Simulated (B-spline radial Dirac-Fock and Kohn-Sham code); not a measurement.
Auger decay of the 4s hole in Bh⁵⁺

System: bohrium as Bh⁵⁺, [Rn] 5f14 6d2 (predicted ground configuration).

These are calculated numbers from a radial B-spline solver; the model is one-electron (LDA, Dirac) transition rates at Dirac-Fock energies. Kinetic energies are configuration averages from the vacuum level; the two-hole energies are estimated from single-hole states.

```
transition  kinetic energy (eV)  width (meV)  share (%)
   N1-N2P1                43.17          239        1.7
   N1-N3O1                62.16          711        4.9
   N1-N2P2                80.39          214        1.5
   N1-N2O6                102.7         1630       11.2
   N1-N2O7                106.9         1760       12.1
   N1-N2P3                112.4          263        1.8
   N1-N3O2                162.6          929        6.4
   N1-N3O3                318.3          548        3.8
   N1-N4O1                417.5          356        2.5
   N1-N3O4                466.3          411        2.8
   N1-N3O5                489.6          507        3.5
   N1-N5O1                512.8          484        3.3
   N1-N3P1                605.2          148        1.0
   N1-N5O2                613.5          181        1.3
   N1-N3P2                642.1          170        1.2
   N1-N3O6                664.7          173        1.2
   N1-N3O7                669.0          269        1.9
   N1-N6N6                771.3          187        1.3
   N1-N6N7                796.7          340        2.3
   N1-N7N7                825.1          304        2.1
   N1-N6O1                981.5          428        3.0
   N1-N7O1               1008.3          547        3.8
   N1-N6O3               1237.4          352        2.4
   N1-N7O3               1264.3          332        2.3
```

Coster-Kronig rates are the weakest part of this model and often come out 1.5 to 2.5 times too large. The listed channels hold 79 % of the non-radiative rate. Summed by principal shells, of 14.5 eV in all: NNO 75.1 %, NNP 11.5 %, NNN 8.0 %, NOO 4.5 %, NOP 0.9 %.
